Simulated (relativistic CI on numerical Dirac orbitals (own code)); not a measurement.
# Slater and spin-orbit integrals, Cn XCIV

Calculated at this level of theory: Dirac-Coulomb-Breit CI, orbitals from a KLI potential per configuration, model QED (radiative potential, 1s self-energy scaled to tabulated hydrogen-like ionisation energies up to Z = 110 and extrapolated), unscaled Slater integrals (own radial code, finite nucleus).

Slater integrals F^k, G^k are unscaled and averaged over j, outside the closed core [Ne]; ζ comes from projecting the Hamiltonian with its Breit term on Σ l·s of the shell.

- 3s2.3p6.3d: ζ(3d) = 1.687e+06 cm⁻¹; <r>(3d) = 0.1, <r^2>(3d) = 0.01158 (bohr units).
- 3s2.3p5.3d2: ζ(3p) = 1.564e+07, F^2(3d,3d) = 1.0199e+06, F^4(3d,3d) = 659020, F^2(3p,3d) = 891240, G^1(3p,3d) = 946670, G^3(3p,3d) = 628290, ζ(3d) = 1.6803e+06 cm⁻¹; <r>(3p) = 0.1077, <r^2>(3p) = 0.01368, <r>(3d) = 0.1001, <r^2>(3d) = 0.01159 (bohr units).
- 3s.3p6.3d2: F^2(3d,3d) = 1.0198e+06, F^4(3d,3d) = 659000, G^2(3s,3d) = 814530, ζ(3d) = 1.6865e+06 cm⁻¹; <r>(3s) = 0.1023, <r^2>(3s) = 0.01214, <r>(3d) = 0.1001, <r^2>(3d) = 0.01159 (bohr units).

(1) Give the Racah parameters of the d shell in 3s2.3p5.3d2.

Averages of the first 10 configurations, taken without configuration mixing, which lowers the lowest level and can move excited configurations by several eV; other configurations of the list can lie among them:

```json
{"Configuration": "3s2.3p6.3d", "Parity": "even", "States": "10", "Average energy above the lowest level (eV)": "315.6"}
{"Configuration": "3s2.3p5.3d2", "Parity": "odd", "States": "270", "Average energy above the lowest level (eV)": "2065.6"}
{"Configuration": "3s.3p6.3d2", "Parity": "even", "States": "90", "Average energy above the lowest level (eV)": "4429.5"}
{"Configuration": "3s2.3p6.4s", "Parity": "even", "States": "2", "Average energy above the lowest level (eV)": "5208.6"}
{"Configuration": "3s2.3p6.4p", "Parity": "odd", "States": "6", "Average energy above the lowest level (eV)": "6127.8"}
{"Configuration": "3s2.3p6.4d", "Parity": "even", "States": "10", "Average energy above the lowest level (eV)": "6837.0"}
{"Configuration": "3s2.3p5.3d.4s", "Parity": "odd", "States": "120", "Average energy above the lowest level (eV)": "6943.8"}
{"Configuration": "3s2.3p6.4f", "Parity": "odd", "States": "14", "Average energy above the lowest level (eV)": "7137.2"}
{"Configuration": "3s2.3p5.3d.4p", "Parity": "even", "States": "360", "Average energy above the lowest level (eV)": "7863.7"}
{"Configuration": "3p6.3d3", "Parity": "even", "States": "120", "Average energy above the lowest level (eV)": "8564.1"}
```

Results:

(1) B = F²/49 − 5F⁴/441 = 13342 cm⁻¹ and C = 35F⁴/441 = 52303 cm⁻¹.

Run time: the run behind this needed 0.4 s (wall time) on one thread of Intel Xeon 6975P-C (Granite Rapids). The host was shared, so the time is rough.
